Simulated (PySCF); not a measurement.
**What settings do to a single point of [Nd(C6H6)Cl2]+**

The sound run of [Nd(C6H6)Cl2]+ (singlet in the valence; each metal's 4f electrons, 3 of them, lie in its core potential, out of spins and levels) uses PySCF 2.14.0, RKS PBE0, Nd lcecp-1-SVP with ECP49, C def2-SVP, H def2-SVP, Cl def2-SVP; non-relativistic Hamiltonian with scalar-relativistic core potentials where named; density fitting; no spin-orbit coupling, grid (50, 194), threshold 1e-8 Eh and 55 cycles, at the relaxed geometry:

```xyz
15

Nd    0.0000    0.0000   -0.5470
C     1.2185    0.7012    2.0837
C     0.0000    1.4008    2.0748
C    -1.2185    0.7012    2.0837
C    -1.2185   -0.7012    2.0837
C     0.0000   -1.4008    2.0748
C     1.2185   -0.7012    2.0837
H     2.1655    1.2475    2.0992
H     0.0000    2.4949    2.0938
H    -2.1655    1.2475    2.0992
H    -2.1655   -1.2475    2.0992
H     0.0000   -2.4949    2.0938
H     2.1655   -1.2475    2.0992
Cl    2.1638    0.0000   -1.7766
Cl   -2.1638    0.0000   -1.7766
```

There Nd1 has a Mulliken charge of 1.05 e and the dipole about the centre of mass is 8.20 D. Each run below changes one thing and starts from free metal ions and neutral atoms unless it says otherwise; with 55 cycles, smearing, a level shift and second-order steps follow where DIIS fails, and their cycles count. Energy shifts count from the sound run. On f atoms grids over 110 angular points are at least (60, 302).

```json
{"change": "Cl15 put 1.1 Å from Nd1, limit 72 cycles", "outcome": "converged", "cycles": "12", "energy shift (eV)": "125.55", "largest force component (eV/Å)": "414.17", "charge on Nd1 (e)": "-0.76", "dipole about the centre of mass (D)": "7.14"}
{"change": "start from a density of up to 30 smeared cycles (not counted)", "outcome": "converged", "cycles": "7", "energy shift (eV)": "0.0000", "largest force component (eV/Å)": "0.02", "charge on Nd1 (e)": "1.05", "dipole about the centre of mass (D)": "8.20"}
{"change": "spin (2S) set to 1, limit 58 cycles", "outcome": "refused", "cycles": "–", "energy shift (eV)": "–", "largest force component (eV/Å)": "–", "charge on Nd1 (e)": "–", "dipole about the centre of mass (D)": "–"}
{"change": "all coordinates × 0.94", "outcome": "converged", "cycles": "8", "energy shift (eV)": "2.26", "largest force component (eV/Å)": "2.82", "charge on Nd1 (e)": "0.90", "dipole about the centre of mass (D)": "7.38"}
```

Task: How does the run with this change end: grid (30, 86)?

Result: outcome converged, cycles 9, energy shift (eV) -0.0511, largest force component (eV/Å) 0.14, charge on Nd1 (e) 1.05, dipole about the centre of mass (D) 8.20.

Unsound on purpose, so not properties of the compound: Cl15 put 1.1 Å from Nd1, limit 72 cycles.

Forces carry noise of the integration grid, about 0.01 to 0.03 eV/Å.

A frequency check found unstable modes (1, the lowest at -33 cm⁻¹), so the relaxed geometry is a saddle point, or these are noise. An lcecp potential fixes the number of 4f electrons, so in runs with it no electron can move into or out of that shell.

Timing: one of the runs behind this, made with PySCF (15 atoms in its input), needed 3 min (wall time) on 4 threads of AMD EPYC 7R43 (Zen 3). The host was shared with other jobs.
